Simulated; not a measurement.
Values are calculated unless marked as measured or tabulated.
Species: Au3+. Configuration: [Xe] 4f14 5d8. Level of theory: Dirac Kohn-Sham, BLYP, spin-unpolarised, spherical densities, finite nucleus; open shells fill j = l - 1/2 first; Fermi nuclear charge, rms radius 5.4371 fm (a radial shooting solver on a logarithmic mesh with Libxc functionals).

Normalised radial functions P(r) = r R(r) (large component), r in bohr:

r            5p3/2    5d3/2    5d5/2
0.0006336   0.0006   0.0000   0.0000
0.0009681   0.0014   0.0000   0.0000
0.001491    0.0030   0.0001   0.0000
0.002279    0.0066   0.0001   0.0001
0.003482    0.0142   0.0004   0.0002
0.005321    0.0297   0.0010   0.0006
0.008196    0.0603   0.0029   0.0020
0.01252     0.1135   0.0083   0.0062
0.01914     0.1925   0.0227   0.0184
0.02948     0.2753   0.0587   0.0505
0.04504     0.2751   0.1321   0.1188
0.06883     0.0716   0.2420   0.2263
0.1052     -0.2943   0.3077   0.3006
0.162      -0.3574   0.1416   0.1577
0.2475      0.2405  -0.2720  -0.2422
0.3783      0.5854  -0.4377  -0.4364
0.5827     -0.2691   0.0968   0.0518
0.8903     -1.0991   0.7873   0.7430
1.361      -0.8277   0.8943   0.8929
2.079      -0.2442   0.5077   0.5332
3.202      -0.0234   0.1395   0.1562
4.893      -0.0005   0.0141   0.0172

5p3/2: eigenvalue -90.768 eV, 3 radial nodes at r = 0.0752, 0.215, 0.527 bohr, <r> = 1.09 bohr, 90 % of the charge inside 1.58 bohr. 5d3/2: eigenvalue -41.466 eV, 2 radial nodes at r = 0.190, 0.552 bohr, <r> = 1.42 bohr, 90 % of the charge inside 2.14 bohr. 5d5/2: eigenvalue -39.625 eV, 2 radial nodes at r = 0.195, 0.565 bohr, <r> = 1.46 bohr, 90 % of the charge inside 2.21 bohr.

Timing: the calculation behind this took 0.17 s of wall time on one thread (processor not recorded).
